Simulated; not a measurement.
Species: Md33+. Configuration: [Xe] 4f14.

All-electron calculation, scalar-relativistic Kohn-Sham, r2SCAN, spin-polarised, spherical densities, finite nucleus; meta-GGA in the generalised Kohn-Sham scheme; Fermi nuclear charge, rms radius 5.89 fm (estimated from 0.836 A^(1/3) + 0.57 fm). Program: a radial shooting solver on a logarithmic mesh with Libxc functionals.

Energy parts (eV):
total: -955918.16
kinetic: 1177613.67
electron-nucleus: -2396938.76
Hartree: 277528.90
exchange-correlation: -14121.98

Orbitals (lengths in bohr, moments of r in powers of bohr; <r^-3> diverges for s and p1/2; r(90%) holds 90 % of the orbital's charge):
orbital  occ.  eigenvalue (eV)  r(90%)      <r>  <1/r>  <r^-3>
1s          2        -147392.5  0.0221  0.01181  146.7       -
2s          2        -29466.28  0.0777  0.04948  34.69       -
2p          6        -23775.04  0.0779  0.04750  27.28   71520
3s          2        -8414.552   0.188   0.1279  12.67       -
3p          6        -6861.731   0.201   0.1343  10.63   18100
3d         10        -5705.531   0.190   0.1229  9.727    1824
4s          2        -2970.639   0.390   0.2730  5.583       -
4p          6        -2459.524   0.428   0.2971  4.796    5092
4d         10        -2013.378   0.449   0.3054  4.338   481.2
4f         14        -1570.120   0.444   0.2917  4.015   113.0
5s          2        -1365.978   0.732   0.5252  2.753       -
5p          6        -1180.670   0.804   0.5752  2.426    1635
5d          0        -1001.984   0.870   0.6162  2.195   153.1
6s          0        -779.3481    1.21   0.8731  1.650       -
6p          0        -692.6187    1.32   0.9550  1.473   739.4

The highest occupied level is 5p at -1180.7 eV. For comparison, the ionisation energy in NIST's Atomic Spectra Database is 1160 eV (theoretical). In exact Kohn-Sham theory the highest level is minus the ionisation energy, but local and semilocal functionals leave it too shallow, through self-interaction and a potential that decays too fast; potentials with the right tail come closer.

Beside tabulated values, note that scalar-relativistic runs lack spin-orbit coupling.

Cost: the calculation behind this took 0.33 s on one thread (processor not recorded).
